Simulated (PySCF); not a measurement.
Intended: CH3AlF2 (SMILES [CH3][Al]([F])[F]), singlet, geometry from GFN2-xTB (such geometries of metal compounds can be far from the true shape), LC-WPBE/6-31G, TDA run with PySCF.

PySCF was given this input:
```python
from pyscf import gto, scf, dft, tdscf

mol = gto.Mole()
mol.atom = '''
    Al    0.052177    0.039718    0.002627
    C    -1.514313   -1.156925   -0.072149
    H    -1.317989   -2.025762   -0.700461
    H    -2.379848   -0.631623   -0.473649
    H    -1.769060   -1.535774    0.917591
    F     0.019540    1.605388   -0.516891
    F     1.522069   -0.425569    0.589698
'''
mol.basis = '6-31g'
mol.charge = 0
mol.spin = 0
mol.verbose = 4
mol.build()

mf = dft.RKS(mol)
mf.xc = 'lc_wpbe'
mf.kernel()
td = mf.TDA()
td.nstate = 5
td.kernel()
td.analyze()
```

What the program printed (banner, timings and long lists left out):

```
PySCF version 2.14.0

[INPUT] verbose = 4
[INPUT] num. atoms = 7
[INPUT] num. electrons = 40
[INPUT] charge = 0
[INPUT] spin (= nelec alpha-beta = 2S) = 0
[INPUT] symmetry False subgroup None
[INPUT] Mole.unit = angstrom
[INPUT] Symbol           X                Y                Z      unit          X                Y                Z       unit  Magmom
[...]
nuclear repulsion = 154.892446050039
number of shells = 28
number of NR pGTOs = 124
number of NR cGTOs = 46
basis = 6-31g
ecp = {}

******** <class 'pyscf.dft.rks.RKS'> ********
method = RKS
initial guess = minao
damping factor = 0
level_shift factor = 0
DIIS = <class 'pyscf.scf.diis.CDIIS'>
diis_start_cycle = 1
diis_space = 8
diis_damp = 0
SCF conv_tol = 1e-09
SCF conv_tol_grad = None
SCF max_cycles = 50
direct_scf = True
direct_scf_tol = 1e-13
XC library pyscf.dft.libxc version 7.1.2
    S. Lehtola, C. Steigemann, M. J. T. Oliveira, and M. A. L. Marques,  SoftwareX 7, 1–5 (2018)
XC functionals = lc_wpbe
    O. A. Vydrov and G. E. Scuseria,  J. Chem. Phys. 125, 234109 (2006)
radial grids:
    Treutler-Ahlrichs [JCP 102, 346 (1995); DOI:10.1063/1.469408] (M4) radial grids

becke partition: Becke, JCP 88, 2547 (1988); DOI:10.1063/1.454033
pruning grids: <function nwchem_prune>
grids dens level: 3
symmetrized grids: False
atomic radii adjust function: <function treutler_atomic_radii_adjust>
small_rho_cutoff = 0
Set gradient conv threshold to 3.16228e-05
Initial guess from minao.
tot grids = 91248
init E= -481.828555799783
[...]
cycle= 1 E= -481.730729004183  delta_E= 0.0978  |g|= 0.85  |ddm|=  2.1
[...]
cycle= 2 E= -481.724066653599  delta_E= 0.00666  |g|= 0.974  |ddm|= 1.22
[...]
cycle= 3 E= -481.865695611769  delta_E= -0.142  |g|= 0.0277  |ddm|= 0.551
[...]
cycle= 4 E= -481.866159039969  delta_E= -0.000463  |g|= 0.0161  |ddm|= 0.0627
[...]
cycle= 5 E= -481.866238191202  delta_E= -7.92e-05  |g|= 0.00249  |ddm|= 0.0169
[...]
cycle= 6 E= -481.86624245809  delta_E= -4.27e-06  |g|= 0.000511  |ddm|= 0.00607
[...]
cycle= 7 E= -481.86624264107  delta_E= -1.83e-07  |g|= 0.000114  |ddm|= 0.00152
[...]
cycle= 8 E= -481.866242644948  delta_E= -3.88e-09  |g|= 7.41e-05  |ddm|= 0.000171
[...]
cycle= 9 E= -481.866242646356  delta_E= -1.41e-09  |g|= 5.39e-06  |ddm|= 9.87e-05
[...]
cycle= 10 E= -481.866242646385  delta_E= -2.89e-11  |g|= 9.16e-07  |ddm|= 1.64e-05
[...]
Extra cycle  E= -481.866242646384  delta_E= 7.96e-13  |g|= 3.48e-07  |ddm|= 2.07e-06
converged SCF energy = -481.866242646384
<class 'pyscf.tdscf.rks.TDA'> does not have attributes  nstate

******** <class 'pyscf.tdscf.rks.TDA'> for <class 'pyscf.dft.rks.RKS'> ********
nstates = 3 singlet
deg_eia_thresh = 1.000e-03
wfnsym = None
conv_tol = 1e-05
eigh lindep = 1e-12
eigh level_shift = 0
eigh max_cycle = 100

Excitation energies (eV)
[8.06045949 8.59752768 9.09484353]

** Singlet excitation energies and oscillator strengths **
Excited State   1:      8.06046 eV    153.82 nm  f=0.0584
      20 -> 21       -0.69314
Excited State   2:      8.59753 eV    144.21 nm  f=0.3513
      17 -> 21        0.12650
      20 -> 22        0.67812
Excited State   3:      9.09484 eV    136.32 nm  f=0.0128
      15 -> 23        0.12234
      18 -> 21       -0.10229
      19 -> 22       -0.65518
      19 -> 24       -0.12454
      20 -> 23        0.11956

** Transition electric dipole moments (AU) **
state          X           Y           Z        Dip. S.      Osc.
  1         0.1452     -0.1639     -0.4980      0.2960      0.0584
  2         1.0225      0.7876      0.0451      1.6678      0.3513
  3         0.1268     -0.1793      0.0964      0.0575      0.0128

** Transition velocity dipole moments (imaginary part, AU) **
state          X           Y           Z        Dip. S.      Osc.
  1         0.0230     -0.0268     -0.0804      0.0077      0.0174
  2         0.3035      0.2367      0.0129      0.1483      0.3128
  3         0.0605     -0.0827      0.0450      0.0125      0.0250

** Transition magnetic dipole moments (imaginary part, AU) **
state          X           Y           Z
  1        -0.4594      0.6144     -0.3362
  2        -0.0035      0.0042      0.0052
  3        -0.2350      0.2408      0.7627
```

Question: Diagnose this run.

Answer: td.nstate is no attribute, so the default of three states ran. The run ends without an error and gives excitation energies of 8.06, 8.60, 9.09 eV, where the correct input gives 8.06, 8.60, 9.09, 9.11, 9.22 eV. Mend: td.nstates.
```diff
 td = mf.TDA()
-td.nstate = 5
+td.nstates = 5
 td.kernel()
```
